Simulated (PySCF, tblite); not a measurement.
Isomers of C6H11O2 (doublet state), one GFN2-xTB conformer each. Single-point energies are computed at B3LYP/pcH-1 (PySCF, gas phase, no added dispersion term), electronic only. GFN2-xTB treats the open shell by occupation alone, and not every SCF solution was tested for stability.

```tsv
SMILES	GFN2-xTB relative energy (kcal/mol)
CCC[CH]C(=O)OC	0.0
CC[C@@H](C)[CH]OC=O	5.7
[CH2][C@@H](OC)[C@H](C)C=O	40.0
CC[C](C)COC=O	8.4
[H]/[C]=C(/CO)COCC	59.4
```

Conformers: `[CH3:1][CH2:2][CH2:3][CH:4][C:5](=[O:6])[O:7][CH3:8]` (doublet state) with C1–C2–C3–C4 179°, C2–C3–C4–C5 105°, C3–C4–C5–O6 3°, C4–C5–O7–C8 179°; `[CH3:1][CH2:2][C@@H:3]([CH3:4])[CH:5][O:6][CH:7]=[O:8]` (doublet state) with C1–C2–C3–C4 175°, C2–C3–C5–O6 119°, C3–C5–O6–C7 179°, C5–O6–C7–O8 0°; `[CH2:1][C@@H:2]([O:3][CH3:4])[C@H:5]([CH3:6])[CH:7]=[O:8]` (doublet state) with H–C1–C2–O3 169° and -22°, C1–C2–O3–C4 -74°, C1–C2–C5–C6 -60°, C2–C5–C7–O8 -80°; `[CH3:1][CH2:2][C:3]([CH3:4])[CH2:5][O:6][CH:7]=[O:8]` (doublet state) with C1–C2–C3–C4 69°, C2–C3–C5–O6 82°, C3–C5–O6–C7 -102°, C5–O6–C7–O8 -2°; `[H]/[C:1]=[C:2](/[CH2:3][OH:4])[CH2:5][O:6][CH2:7][CH3:8]` (doublet state) with C1–C2–C3–O4 105°, C2–C3–O4–H -64°, C1–C2–C5–O6 111°, C2–C5–O6–C7 -178°, C5–O6–C7–C8 179°.

Problem. What does B3LYP/pcH-1 give for the same structures?

Solution. 
| SMILES | B3LYP/pcH-1 E (Eh) | B3LYP/pcH-1 (kcal/mol) | GFN2-xTB (kcal/mol) | point group |
| --- | --- | --- | --- | --- |
| CCC[CH]C(=O)OC | -385.70917 | 0.0 | 0.0 | C1 |
| CC[C](C)COC=O | -385.69479 | 9.0 | 8.4 | C1 |
| CC[C@@H](C)[CH]OC=O | -385.69133 | 11.2 | 5.7 | C1 |
| [CH2][C@@H](OC)[C@H](C)C=O | -385.64951 | 37.4 | 40.0 | C1 |
| [H]/[C]=C(/CO)COCC | -385.61406 | 59.7 | 59.4 | C1 |

Both levels put the same isomer lowest; measured from each level's own lowest isomer, the values differ by up to 5.5 kcal/mol (CC[C@@H](C)[CH]OC=O: 5.7 against 11.2). As drawn, the highest has an O–H bond, which the lowest lacks. Neighbours under 5.0 kcal/mol apart (CC[C](C)COC=O and CC[C@@H](C)[CH]OC=O) can change places with a better method, another conformer or zero-point energy.

Problem. What happens when harmonic zero-point energies from GFN2-xTB frequencies are added?

Solution. 
```json
{"SMILES": "CCC[CH]C(=O)OC", "ZPE (kcal/mol)": "99.1", "electronic (kcal/mol)": "0.0", "with ZPE (kcal/mol)": "0.0"}
{"SMILES": "CC[C](C)COC=O", "ZPE (kcal/mol)": "98.7", "electronic (kcal/mol)": "9.0", "with ZPE (kcal/mol)": "8.6"}
{"SMILES": "CC[C@@H](C)[CH]OC=O", "ZPE (kcal/mol)": "99.1", "electronic (kcal/mol)": "11.2", "with ZPE (kcal/mol)": "11.2"}
{"SMILES": "[CH2][C@@H](OC)[C@H](C)C=O", "ZPE (kcal/mol)": "96.9", "electronic (kcal/mol)": "37.4", "with ZPE (kcal/mol)": "35.3"}
{"SMILES": "[H]/[C]=C(/CO)COCC", "ZPE (kcal/mol)": "97.8", "electronic (kcal/mol)": "59.7", "with ZPE (kcal/mol)": "58.4"}
```

The zero-point energies span 2.2 kcal/mol. The order is unchanged.

Wall-clock times with 19 atoms in the input: PySCF (5 runs), 99 s to 4.1 min each. They ran on one thread of various Arm Neoverse and Intel Xeon processors. The times give a sense of scale. The hosts were shared with other jobs, which can slow a run.
